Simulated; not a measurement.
Ideal-gas functions of CH5BSiTe (`[TeH][SiH]1BC1`) at 800 K and 1 bar, from a frequency run at PBE0-D4/def2-TZVP.

Molar mass 183.55 g/mol, point group C1 (symmetry number 1), electronic degeneracy 1, moments of inertia 47.715, 391.103, 408.36 u Å². Harmonic wavenumbers (cm⁻¹, unscaled): 131, 158, 174, 325, 333, 511, 556, 571, 619, 704, 774, 792, 879, 976, 1172, 1417, 2139, 2211, 2697, 3101, 3162.

Use S(trans) = R[1.5 ln M + 2.5 ln T − 1.1517]; rotational temperatures θ = 24.2544 K / I; S(rot) = R[ln(√π/σ · √(T³/θAθBθC)) + 1.5]; for each mode x = 1.438777 ν̃/T, S = R[x/(eˣ − 1) − ln(1 − e⁻ˣ)] and H = RT x/(eˣ − 1); 1 cm⁻¹ = 0.0119627 kJ/mol; R = 8.31446 J/(mol·K).

Problem. By hand: the entropy, in J/(mol·K).

Solution. Translation 194.4. Rotation: θ = 0.5083, 0.062, 0.0594 K, giving 126.7. Vibration, mode by mode: 20.35, 18.80, 18.01, 12.90, 12.70, 9.30, 8.65, 8.45, 7.84, 6.89, 6.20, 6.04, 5.32, 4.63, 3.50, 2.47, 0.88, 0.79, 0.38, 0.21, 0.19, in all 154.5. Electronic 0.0. Sum 475.6 J/(mol·K).

Problem. By hand: H − E and G − E in kJ/mol, counted from the electronic energy.

Solution. Zero-point energy ½ × 23402 × 0.0119627 = 140.0; thermal vibration 61.9; translation, rotation and pV give 4 RT = 26.6. H − E = 228.5 kJ/mol, and G − E = 228.5 − 800 × 475.6/1000 = -152.0 kJ/mol.

Vibration gives 32 % of the entropy, 20.4 J/(mol·K) of it from the mode under 150 cm⁻¹: soft modes count most, and the harmonic formula is weakest for them. The sum counts one conformer and one mirror image; others add a mixing term.

Wall times of runs on this molecule (9 atoms): PBE0-D4/def2-TZVP relaxation, 32 s; PBE0-D4/def2-TZVP vibrational analysis, 1.7 min. They ran on 4 threads of Intel Xeon Platinum 8488C. The hosts were shared, so the times are rough. The program was a development build.
